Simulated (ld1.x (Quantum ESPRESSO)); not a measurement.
# PBE ultrasoft dataset for scandium, scalar-relativistic all-electron reference.

```json
{"Element": "Sc (Z = 21)", "Generator": "ld1.x (Quantum ESPRESSO) 7.5", "Type": "ultrasoft", "Functional": "PBE", "Relativity": "scalar-relativistic", "Frozen core": "[Ne] 3s2", "Valence charge": "9", "Reference configuration": "3p6 3d0 4s0 4p0 (charge +3)", "Partial waves": "4s (bound, empty): rcut 2.45, rcutus 2.65 bohr; 4s channel at -0.65 Ry: rcut 2.45, rcutus 2.65 bohr; 3p (bound): rcut 1.50, rcutus 1.70 bohr; 4p (bound, empty): rcut 1.50, rcutus 1.70 bohr; 3d (bound, empty): rcut 1.55, rcutus 2.00 bohr; 3d channel at -1.8 Ry: rcut 1.55, rcutus 2.00 bohr", "Local potential": "all-electron potential smoothed inside 2.20 bohr (lloc = -1)", "Core correction": "a·sin(br)/r model core inside 1.15 bohr", "Augmentation charge": "built from norm-conserving waves at rcut, not smoothed further"}
```

Is a potential produced?

No. ld1.x (Quantum ESPRESSO) 7.5 stopped with "compute_chi: chi too large beyond r_c": the function χ = (ε − T − V_loc)φ does not vanish beyond the cutoff radius.

The run behind this lasted 0.17 s of wall time on one thread (processor not recorded).
